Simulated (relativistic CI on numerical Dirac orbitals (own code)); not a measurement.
**Db LXXIX: computed level list**

Calculated at this level of theory: Dirac-Coulomb-Breit CI, KLI orbitals optimised for each configuration, model QED (radiative potential, 1s self-energy scaled to tabulated hydrogen-like ionisation energies), unscaled Slater integrals (own radial code, finite nucleus).

Configuration list (outside the closed core [Ne]): 3s²3p⁶3d⁹, 3s²3p⁵3d¹⁰, 3s3p⁶3d¹⁰, 3s²3p⁶3d⁸4s, 3s²3p⁶3d⁸4p, 3s²3p⁶3d⁸4d, 3s²3p⁴3d¹⁰4s, 3s²3p⁵3d⁹4s, 3s²3p⁶3d⁸4f, 3s²3p⁴3d¹⁰4p, 3s²3p⁶3d⁷4s², 3s²3p⁵3d⁹4p, 3s²3p⁴3d¹⁰4d, 3s²3p⁶3d⁷4s4p, 3s3p⁵3d¹⁰4s, 3s²3p⁵3d⁹4d. Levels of other configurations are missing.

The lowest level is 3s²3p⁶3d⁹ ²D5/2, with 100 % of that term; Hund's rules for 3s²3p⁶3d⁹ give ²D with J = 5/2, in agreement.

```tsv
No.	Configuration	Term	J	E (eV)	%	Next component (%)	jj configuration (%)
1	3s²3p⁶3d⁹	²D	5/2	0.00	100		3d5/2^5 (100)
2	3s²3p⁶3d⁹	²D	3/2	352.95	100		3d3/2^3 3d5/2^6 (100)
3	3s²3p⁵3d¹⁰	²P°	3/2	972.42	100		3p3/2^3 (100)
4	3s²3p⁵3d¹⁰	²P°	1/2	2869.25	100		3p1/2 3p3/2^4 (100)
5	3s3p⁶3d¹⁰	²S	1/2	3303.20	100		3s (100)
6	3s²3p⁶3d⁸4s	⁴F	9/2	3598.90	83	17 ²G	3d5/2^4 4s (100)
7	3s²3p⁶3d⁸4s	²F	7/2	3604.31	61	21 ⁴F	3d5/2^4 4s (100)
8	3s²3p⁶3d⁸4s	²D	5/2	3615.28	48	44 ⁴P	3d5/2^4 4s (100)
9	3s²3p⁶3d⁸4s	²D	3/2	3618.16	49	36 ²P	3d5/2^4 4s (100)
10	3s²3p⁶3d⁸4s	²S	1/2	3650.64	57	29 ⁴P	3d5/2^4 4s (100)
11	3s²3p⁶3d⁸4p	⁴D°	7/2	3780.45	45	26 ²F°	3d5/2^4 4p1/2 (100)
12	3s²3p⁶3d⁸4p	²G°	9/2	3782.38	41	25 ⁴G°	3d5/2^4 4p1/2 (100)
13	3s²3p⁶3d⁸4p	²P°	3/2	3796.01	30	29 ²D°	3d5/2^4 4p1/2 (100)
14	3s²3p⁶3d⁸4p	²F°	5/2	3797.07	39	30 ²D°	3d5/2^4 4p1/2 (100)
15	3s²3p⁶3d⁸4p	²P°	1/2	3830.80	66	24 ⁴D°	3d5/2^4 4p1/2 (100)
16	3s²3p⁶3d⁸4s	⁴F	7/2	3951.79	76	23 ²F	3d3/2^3 3d5/2^5 4s (100)
17	3s²3p⁶3d⁸4s	⁴F	5/2	3953.52	63	36 ²F	3d3/2^3 3d5/2^5 4s (100)
18	3s²3p⁶3d⁸4s	⁴P	5/2	3967.56	49	23 ²F	3d3/2^3 3d5/2^5 4s (100)
19	3s²3p⁶3d⁸4s	⁴P	3/2	3969.17	28	26 ²P	3d3/2^3 3d5/2^5 4s (100)
20	3s²3p⁶3d⁸4s	²G	9/2	3973.18	83	17 ⁴F	3d3/2^3 3d5/2^5 4s (100)
21	3s²3p⁶3d⁸4s	²G	7/2	3974.89	82	16 ²F	3d3/2^3 3d5/2^5 4s (100)
22	3s²3p⁶3d⁸4s	⁴P	3/2	3977.13	63	33 ²P	3d3/2^3 3d5/2^5 4s (100)
23	3s²3p⁶3d⁸4s	²P	1/2	3980.67	67	33 ⁴P	3d3/2^3 3d5/2^5 4s (100)
24	3s²3p⁶3d⁸4p	⁴G°	7/2	4132.71	54	19 ²G°	3d3/2^3 3d5/2^5 4p1/2 (100)
25	3s²3p⁶3d⁸4p	⁴F°	5/2	4134.54	38	27 ⁴D°	3d3/2^3 3d5/2^5 4p1/2 (100)
26	3s²3p⁶3d⁸4p	²D°	3/2	4148.31	26	23 ⁴D°	3d3/2^3 3d5/2^5 4p1/2 (100)
27	3s²3p⁶3d⁸4p	²D°	5/2	4150.63	28	26 ²F°	3d3/2^3 3d5/2^5 4p1/2 (100)
28	3s²3p⁶3d⁸4p	²H°	9/2	4153.27	61	29 ²G°	3d3/2^3 3d5/2^5 4p1/2 (100)
29	3s²3p⁶3d⁸4p	⁴P°	1/2	4155.93	51	28 ⁴D°	3d3/2^3 3d5/2^5 4p1/2 (100)
30	3s²3p⁶3d⁸4p	²F°	7/2	4158.10	53	33 ²G°	3d3/2^3 3d5/2^5 4p1/2 (100)
```

Energies count from the lowest computed level; ° marks odd parity. Filled j subshells are mostly left out of the jj labels.

The mean weight of the leading LS term, summed over parents, in these 30 levels is 61 %, and that of the leading jj configuration (from the same eigenvectors) 100 %, so jj coupling describes them better and the LS labels are nominal.

At this charge energies of transitions that change n are usually good to better than 1 %, and those within a shell (Δn = 0) to a few per cent.

LS names give the leading component of a level, which can be under half, so a name can repeat, a term be missing and a line seem to break the LS rules.

Run time: the run behind this needed 0.78 s of wall time on one thread (processor not recorded).
